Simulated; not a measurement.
Results of a calculation; reference values are marked as such.
All-electron atom: neutral tennessine in [Rn] 5f14 6d10 7s2 7p5 (a chosen configuration; the ground configuration is not known). Level of theory: scalar-relativistic Kohn-Sham, PBE, spin-polarised, spherical densities, point nucleus; open shells are filled with parallel spins first (spin-orbit coupling, left out, can overturn this in heavy ions); hard spherical wall at 12 bohr (a radial shooting solver on a logarithmic mesh with Libxc functionals).

Radial electron density D(r) = 4 pi r^2 rho(r):

r (bohr),D(r) (e/bohr),spin D(r)
0.002174,161.4,-0.0000570
0.003018,183.5,0.0000524
0.004156,193.3,0.000320
0.00577,186.5,0.000920
0.00801,166.9,0.00209
0.01103,154.5,0.00395
0.01531,174.3,0.00621
0.02126,224.4,0.00702
0.02927,249.6,0.00389
0.04064,215.4,-0.00112
0.05641,200.4,0.00271
0.07769,245.6,0.0113
0.1078,217.2,0.00192
0.1485,173.3,0.00727
0.2062,196.2,0.0165
0.2862,118.5,0.00229
0.3941,83.69,0.0394
0.5471,76.69,-0.00618
0.7595,41.80,0.0895
1.046,25.11,0.0155
1.452,12.99,0.0571
2.016,5.877,0.427
2.776,2.710,0.439
3.853,0.9187,0.172
5.306,0.1741,0.0283
7.366,0.01327,0.00149
10.23,0.0002483,0.0000101

D(r) has 5 maxima, at r = 0.00433, 0.0284, 0.0848, 0.198, 0.452 bohr, and minima at 0.0110, 0.0512, 0.144, 0.373 bohr, inside which lie 1.75, 10.40, 30.19, 62.86 electrons.

Timing: the calculation behind this took 0.51 s on one thread (processor not recorded).
